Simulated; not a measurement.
Species: neutral calcium. Configuration: [Ne] 3s2 3p4 4s2 4p2 (not the ground configuration).

Method: scalar-relativistic Kohn-Sham, r2SCAN, spin-polarised, spherical densities, finite nucleus; open shells are filled with parallel spins first; meta-GGA in the generalised Kohn-Sham scheme; Fermi nuclear charge, rms radius 3.4776 fm; computed with a radial shooting solver on a logarithmic mesh with Libxc functionals.

Energy parts (eV):
part                      energy
total                 -18452.826
kinetic                18580.069
electron-nucleus      -43527.800
Hartree                 7460.232
exchange-correlation    -965.326

Orbitals (lengths in bohr, moments of r in powers of bohr; <r^-3> diverges for s and p1/2; r(max) is where P^2 peaks; r(90%) holds 90 % of the orbital's charge):
orbital,occ.,eigenvalue (eV),<r>,<r^-3>,r(max),r(90%)
1s up,1,-3990.410,0.07686,-,0.05029,0.137
1s down,1,-3989.372,0.07684,-,0.05029,0.137
2s up,1,-442.2273,0.3627,-,0.2991,0.564
2s down,1,-441.7499,0.3626,-,0.2994,0.564
2p up,3,-360.6990,0.3267,188.1,0.2463,0.538
2p down,3,-359.6358,0.3268,187.6,0.2467,0.538
3s up,1,-65.9226,1.103,-,0.9705,1.63
3s down,1,-61.4497,1.113,-,0.9747,1.65
3p up,3,-44.9379,1.176,22.77,1.009,1.78
3p down,1,-40.7011,1.194,22.21,1.015,1.82
3d up,0,-14.2494,1.409,1.758,1.052,2.32
3d down,0,-10.8277,1.478,1.672,1.067,2.47
4s up,1,-8.0031,3.225,-,2.813,4.72
4s down,1,-6.3419,3.248,-,2.806,4.77
4p up,2,-4.0640,3.814,2.121,3.272,5.65
4p down,0,-2.4333,3.868,2.171,3.305,5.75

The highest occupied level is 4p up at -4.064 eV. The configuration is held as typed, so some empty levels lie below it. The density falls to 0.001 e/bohr^3 at r = 5.35 bohr. Summed over all electrons, <r^2> = 67.36 bohr^2, which gives a Langevin (diamagnetic) susceptibility term of -53.4 x 10^-6 cm^3/mol. The electron density at the nucleus is 6197 e/bohr^3 (large components only). The spin density at the nucleus is 0.4135 e/bohr^3 (1s -0.9407, 2s 0.6737, 3s 0.6879, 4s -0.0074).

Cost: the run behind this took 0.18 s of wall time on one thread (processor not recorded).
